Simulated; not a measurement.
# Nudged elastic band run: CH9FO2Si

Input:

```yaml
crystal:
  periodic: [false, false, false]
  atoms:
    - { symbol: Si, position_ang: [-0.346861, 0.459126, 0.132821] }
    - { symbol: H, position_ang: [0.917635, -0.329065, -0.027264] }
    - { symbol: O, position_ang: [-0.984024, 0.709855, -1.387777] }
    - { symbol: C, position_ang: [-0.256355, 1.46877, -2.322987] }
    - { symbol: H, position_ang: [-0.068319, 1.76986, 0.773798] }
    - { symbol: H, position_ang: [-1.394718, -0.341079, 0.810528] }
    - { symbol: H, position_ang: [0.623204, -1.011221, 2.496666] }
    - { symbol: F, position_ang: [0.563611, -0.060458, 2.607045] }
    - { symbol: H, position_ang: [0.916595, -2.405716, 1.003094] }
    - { symbol: O, position_ang: [0.579715, -2.534916, 1.902014] }
    - { symbol: H, position_ang: [-0.034234, 2.479217, -1.947658] }
    - { symbol: H, position_ang: [-0.856908, 1.566658, -3.232699] }
    - { symbol: H, position_ang: [0.695603, 0.984605, -2.589706] }
    - { symbol: H, position_ang: [-0.354944, -2.755537, 1.782027] }
basis:
  gaussian: { orbitals: "6-31G*" }
hamiltonian:
  xc: pbe0
  dispersion: d4
neb:
  order_check: false
  images: 5
  f_tol: 0.03
  max_iterations: 60
  final_atoms:
    - { symbol: Si, position_ang: [-1.22486571, 1.2296138, 0.7939754] }
    - { symbol: H, position_ang: [-0.5109385, -2.93774945, -0.65233326] }
    - { symbol: O, position_ang: [-0.96819218, 0.64679886, -0.70708629] }
    - { symbol: C, position_ang: [0.25778679, 0.79841485, -1.41375133] }
    - { symbol: H, position_ang: [-0.67905698, 2.60509975, 0.9349457] }
    - { symbol: H, position_ang: [-2.67438477, 1.12195096, 1.05873896] }
    - { symbol: H, position_ang: [1.06029339, -0.73676882, 1.39477484] }
    - { symbol: F, position_ang: [-0.46785791, 0.33223873, 1.91854386] }
    - { symbol: H, position_ang: [-0.03500451, -2.41882434, -0.4105438] }
    - { symbol: O, position_ang: [1.7732456, -1.10444078, 0.85182318] }
    - { symbol: H, position_ang: [0.64767075, 1.82034693, -1.31241696] }
    - { symbol: H, position_ang: [0.05641517, 0.60395983, -2.46998276] }
    - { symbol: H, position_ang: [1.00102902, 0.08710289, -1.04083908] }
    - { symbol: H, position_ang: [1.76385985, -2.04764421, 1.05405354] }
  initial_path:
    images:
      - { positions_ang: [[-0.346861, 0.459126, 0.132821], [0.917635, -0.329065, -0.027264], [-0.984024, 0.709855, -1.387777], [-0.256355, 1.46877, -2.322987], [-0.068319, 1.76986, 0.773798], [-1.394718, -0.341079, 0.810528], [0.623204, -1.011221, 2.496666], [0.563611, -0.060458, 2.607045], [0.916595, -2.405716, 1.003094], [0.579715, -2.534916, 1.902014], [-0.034234, 2.479217, -1.947658], [-0.856908, 1.566658, -3.232699], [0.695603, 0.984605, -2.589706], [-0.354944, -2.755537, 1.782027]] }
      - { positions_ang: [[-0.41541875, 0.50469208, 0.23461668], [0.77681874, -0.52025814, -0.00707122], [-0.97395562, 0.78661596, -1.29474506], [-0.22771333, 1.42297797, -2.2790837], [0.09455393, 1.70760077, 0.806301], [-1.56940088, -0.13426022, 0.80184511], [0.57046506, -1.07355771, 2.4102596], [0.31134319, -0.10403838, 2.48645314], [0.89125088, -2.1394774, 0.87727542], [0.73668039, -2.42642031, 1.84648041], [0.06580334, 2.42567779, -1.97048924], [-0.83883863, 1.50092431, -3.18174802], [0.67750918, 0.86177883, -2.51222947], [-0.0990975, -2.81215656, 1.78203737]] }
      - { positions_ang: [[-0.4839765, 0.55025816, 0.33641236], [0.63600249, -0.71145129, 0.01312156], [-0.96388724, 0.86337693, -1.20171312], [-0.19907166, 1.37718595, -2.23518041], [0.25742686, 1.64534154, 0.83880399], [-1.74408376, 0.07255857, 0.79316223], [0.51772612, -1.13589442, 2.3238532], [0.05907538, -0.14761875, 2.36586127], [0.86590676, -1.8732388, 0.75145684], [0.89364577, -2.31792461, 1.79094683], [0.16584067, 2.37213857, -1.99332048], [-0.82076925, 1.43519062, -3.13079705], [0.65941536, 0.73895266, -2.43475295], [0.156749, -2.86877611, 1.78204773]] }
      - { positions_ang: [[-0.55253425, 0.59582425, 0.43820804], [0.49518623, -0.90264443, 0.03331434], [-0.95381886, 0.94013789, -1.10868118], [-0.17042998, 1.33139392, -2.19127711], [0.42029979, 1.58308231, 0.87130699], [-1.91876665, 0.27937735, 0.78447934], [0.46498718, -1.19823114, 2.2374468], [-0.19319243, -0.19119913, 2.24526941], [0.84056264, -1.6070002, 0.62563825], [1.05061116, -2.20942892, 1.73541324], [0.26587801, 2.31859936, -2.01615172], [-0.80269988, 1.36945692, -3.07984607], [0.64132154, 0.61612649, -2.35727642], [0.4125955, -2.92539567, 1.7820581]] }
      - { positions_ang: [[-0.77664474, 0.80708743, 0.55679716], [0.15981132, -1.58101277, -0.19523486], [-0.95860997, 0.84235821, -0.97481622], [-0.02769106, 1.15373423, -1.93210185], [0.05384753, 1.92375479, 0.89251989], [-2.17063935, 0.56023522, 0.87589921], [0.66342258, -1.04441036, 1.95655614], [-0.28474759, -0.01671984, 2.13636089], [0.54870692, -1.87760825, 0.28024423], [1.29148931, -1.84109954, 1.44088322], [0.39314225, 2.15251522, -1.78157346], [-0.5163282, 1.11429123, -2.8765583], [0.76122403, 0.43978529, -1.91846397], [0.86301695, -2.63281185, 1.53938991]] }
      - { positions_ang: [[-1.00075522, 1.01835062, 0.67538628], [-0.17556359, -2.25938111, -0.42378406], [-0.96340108, 0.74457854, -0.84095126], [0.11504786, 0.97607454, -1.67292659], [-0.31260472, 2.26442727, 0.9137328], [-2.42251206, 0.84109309, 0.96731909], [0.86185799, -0.89058959, 1.67566549], [-0.37630275, 0.15775944, 2.02745238], [0.25685121, -2.1482163, -0.06514978], [1.53236745, -1.47277016, 1.1463532], [0.5204065, 1.98643107, -1.54699521], [-0.22995651, 0.85912553, -2.67327053], [0.88112652, 0.26344409, -1.47965153], [1.3134384, -2.34022803, 1.29672172]] }
      - { positions_ang: [[-1.22486571, 1.2296138, 0.7939754], [-0.5109385, -2.93774945, -0.65233326], [-0.96819218, 0.64679886, -0.70708629], [0.25778679, 0.79841485, -1.41375133], [-0.67905698, 2.60509975, 0.9349457], [-2.67438477, 1.12195096, 1.05873896], [1.06029339, -0.73676882, 1.39477484], [-0.46785791, 0.33223873, 1.91854386], [-0.03500451, -2.41882434, -0.4105438], [1.7732456, -1.10444078, 0.85182318], [0.64767075, 1.82034693, -1.31241696], [0.05641517, 0.60395983, -2.46998276], [1.00102902, 0.08710289, -1.04083908], [1.76385985, -2.04764421, 1.05405354]] }
```

Launched with:

```bash
$ dft run input.yaml --threads 2 --pin off --max-ram 3072MiB --backend cpu --events-out ev --progress --plain --runs-dir out
```

Output, in part (warnings, iteration lines, the closing report on the highest movable image, with atoms numbered from 0):

```
NEB end point (image 0): max|allowed force component| = 2.168e-2 eV/Å (the criterion of neb.relax_end_points is 1.000e-2)
NEB end point (image 6): max|allowed force component| = 2.560e-2 eV/Å (the criterion of neb.relax_end_points is 1.000e-2)
NEB iter   1: max|band force component| = 8.720e0 eV/Å  barrier→ = 2.6181 eV  barrier← = 3.7753 eV  Δτ_max = 0.1958 Å  (178 SCF iters)
NEB iter   2: max|band force component| = 3.952e0 eV/Å  barrier→ = 1.3764 eV  barrier← = 2.5335 eV  Δτ_max = 0.2000 Å  (139 SCF iters)
NEB iter   3: max|band force component| = 2.874e0 eV/Å  barrier→ = 1.3517 eV  barrier← = 2.5088 eV  Δτ_max = 0.1998 Å  (144 SCF iters)
NEB iter   4: max|band force component| = 1.851e0 eV/Å  barrier→ = 1.5533 eV  barrier← = 2.7105 eV  Δτ_max = 0.1999 Å  (139 SCF iters)
NEB iter   5: max|band force component| = 3.192e0 eV/Å  barrier→ = 1.2035 eV  barrier← = 2.3607 eV  Δτ_max = 0.1003 Å  (142 SCF iters)
NEB iter   6: max|band force component| = 2.523e0 eV/Å  barrier→ = 0.4999 eV  barrier← = 1.6571 eV  Δτ_max = 0.1000 Å  (136 SCF iters)
NEB iter   7: max|band force component| = 1.022e0 eV/Å  barrier→ = 0.1021 eV  barrier← = 1.2592 eV  Δτ_max = 0.1611 Å  (137 SCF iters)
NEB iter   8: max|band force component| = 6.388e-1 eV/Å  barrier→ = 0.0722 eV  barrier← = 1.2294 eV  Δτ_max = 0.1225 Å  (136 SCF iters)
NEB iter   9: max|band force component| = 2.745e-1 eV/Å  barrier→ = 0.0563 eV  barrier← = 1.2135 eV  CI = image 2  Δτ_max = 0.1961 Å  (136 SCF iters)
NEB iter  10: max|band force component| = 9.771e-1 eV/Å  barrier→ = 0.0886 eV  barrier← = 1.2458 eV  CI = image 2  Δτ_max = 0.1010 Å  (138 SCF iters)
NEB iter  11: max|band force component| = 9.151e-1 eV/Å  barrier→ = 0.0914 eV  barrier← = 1.2486 eV  CI = image 2  Δτ_max = 0.2000 Å  (138 SCF iters)
NEB iter  12: max|band force component| = 1.806e0 eV/Å  barrier→ = 0.1690 eV  barrier← = 1.3262 eV  CI = image 2  Δτ_max = 0.1022 Å  (137 SCF iters)
NEB iter  13: max|band force component| = 1.466e0 eV/Å  barrier→ = 0.1972 eV  barrier← = 1.3544 eV  CI = image 2  Δτ_max = 0.1993 Å  (137 SCF iters)
NEB iter  14: max|band force component| = 1.494e0 eV/Å  barrier→ = 0.4072 eV  barrier← = 1.5644 eV  CI = image 2  Δτ_max = 0.2000 Å  (135 SCF iters)
NEB iter  15: max|band force component| = 1.488e0 eV/Å  barrier→ = 0.7210 eV  barrier← = 1.8781 eV  CI = image 2  Δτ_max = 0.2000 Å  (138 SCF iters)
NEB iter  16: max|band force component| = 6.655e-1 eV/Å  barrier→ = 0.8481 eV  barrier← = 2.0052 eV  CI = image 2  Δτ_max = 0.1894 Å  (139 SCF iters)
NEB iter  17: max|band force component| = 1.043e0 eV/Å  barrier→ = 0.8421 eV  barrier← = 1.9992 eV  CI = image 2  Δτ_max = 0.1010 Å  (138 SCF iters)
NEB iter  18: max|band force component| = 5.324e-1 eV/Å  barrier→ = 0.8803 eV  barrier← = 2.0375 eV  CI = image 2  Δτ_max = 0.1955 Å  (138 SCF iters)
NEB iter  19: max|band force component| = 4.461e-1 eV/Å  barrier→ = 0.8787 eV  barrier← = 2.0359 eV  CI = image 2  Δτ_max = 0.1108 Å  (138 SCF iters)
NEB iter  20: max|band force component| = 2.268e-1 eV/Å  barrier→ = 0.8740 eV  barrier← = 2.0312 eV  CI = image 2  Δτ_max = 0.0626 Å  (139 SCF iters)
NEB iter  21: max|band force component| = 1.764e-1 eV/Å  barrier→ = 0.8710 eV  barrier← = 2.0281 eV  CI = image 2  Δτ_max = 0.0608 Å  (137 SCF iters)
NEB iter  22: max|band force component| = 1.374e-1 eV/Å  barrier→ = 0.8678 eV  barrier← = 2.0250 eV  CI = image 2  Δτ_max = 0.0734 Å  (126 SCF iters)
NEB iter  23: max|band force component| = 8.286e-2 eV/Å  barrier→ = 0.8665 eV  barrier← = 2.0237 eV  CI = image 2  Δτ_max = 0.0462 Å  (132 SCF iters)
NEB iter  24: max|band force component| = 5.204e-2 eV/Å  barrier→ = 0.8659 eV  barrier← = 2.0231 eV  CI = image 2  Δτ_max = 0.0679 Å  (121 SCF iters)
NEB iter  25: max|band force component| = 4.200e-2 eV/Å  barrier→ = 0.8653 eV  barrier← = 2.0225 eV  CI = image 2  Δτ_max = 0.0300 Å  (128 SCF iters)
NEB iter  26: max|band force component| = 3.189e-2 eV/Å  barrier→ = 0.8650 eV  barrier← = 2.0222 eV  CI = image 2  Δτ_max = 0.0607 Å  (126 SCF iters)
NEB iter  27: max|band force component| = 3.278e-2 eV/Å  barrier→ = 0.8647 eV  barrier← = 2.0218 eV  CI = image 2  Δτ_max = 0.0305 Å  (127 SCF iters)
NEB iter  28: max|band force component| = 3.951e-2 eV/Å  barrier→ = 0.8645 eV  barrier← = 2.0217 eV  CI = image 2  Δτ_max = 0.0152 Å  (124 SCF iters)
NEB iter  29: max|band force component| = 2.687e-2 eV/Å  barrier→ = 0.8642 eV  barrier← = 2.0213 eV  CI = image 2  Δτ_max = 0.0000 Å  (243 SCF iters)
Total energy: -15859.32948049 eV, -582.8196085685 hartree
Atom 0 at    -0.695213     0.579104     0.550368 Å, force    -0.012821     0.019562    -0.021116 eV/Å
Atom 1 at     0.161310    -0.699413    -0.088437 Å, force     0.007421    -0.002500    -0.003255 eV/Å
Atom 2 at    -1.112927     0.880824    -1.069866 Å, force     0.016628    -0.006685     0.013211 eV/Å
Atom 3 at    -0.084412     1.094647    -1.990292 Å, force    -0.010979     0.002990    -0.001950 eV/Å
Atom 4 at     0.234342     1.718249     0.800028 Å, force    -0.001111    -0.000862     0.001938 eV/Å
Atom 5 at    -2.105083     0.524211     1.004498 Å, force    -0.000497     0.002816     0.001509 eV/Å
Atom 6 at     0.645961    -1.256753     2.029351 Å, force     0.004401    -0.009367     0.005441 eV/Å
Atom 7 at    -0.224754    -0.181097     2.123350 Å, force    -0.000065    -0.008530     0.006224 eV/Å
Atom 8 at     0.705991    -1.382787     0.494463 Å, force     0.002361    -0.007280     0.008927 eV/Å
Atom 9 at     1.160547    -1.938920     1.420937 Å, force    -0.007087     0.011882    -0.013717 eV/Å
Atom 10 at     0.591865     1.907404    -1.676996 Å, force    -0.000960    -0.000505    -0.001166 eV/Å
Atom 11 at    -0.518487     1.364082    -2.959171 Å, force     0.000117    -0.001798     0.001909 eV/Å
Atom 12 at     0.529481     0.187627    -2.132920 Å, force     0.002989    -0.002179     0.000121 eV/Å
Atom 13 at     0.711379    -2.797082     1.494592 Å, force    -0.000398     0.002459     0.001924 eV/Å
Dipole moment:     0.385409    -0.807155     0.153088 e Å
```

It converged. Neighbouring images differ by up to 1.7 eV, so the band resolves the path poorly. A vibrational analysis at the climbing image gives one clearly imaginary mode, 796i cm⁻¹: a first-order saddle point. The orbitals stay closed-shell, which can raise the energy where a bond breaks towards radicals; this wasn't checked here.

Final band (atoms are numbered from 1 in the order of the input):

```csv
image,path coordinate (Å),energy (eV),Si1–H2 (Å),H7–F8 (Å),H9–O10 (Å)
0,0.00,0.00,1.50,0.96,0.97
1,1.82,0.02,1.50,0.96,0.97
2,3.65,0.86,1.67,1.39,1.17
3,5.30,-0.86,2.90,1.86,2.12
4,6.96,-1.07,4.04,1.97,2.34
5,8.62,-1.11,4.63,1.93,2.37
6,10.28,-1.16,4.47,1.94,2.57
```

Time of the run: 5.1 min on 2 threads of Arm Neoverse V2, with other jobs on the host, peak memory 0.21 GiB.
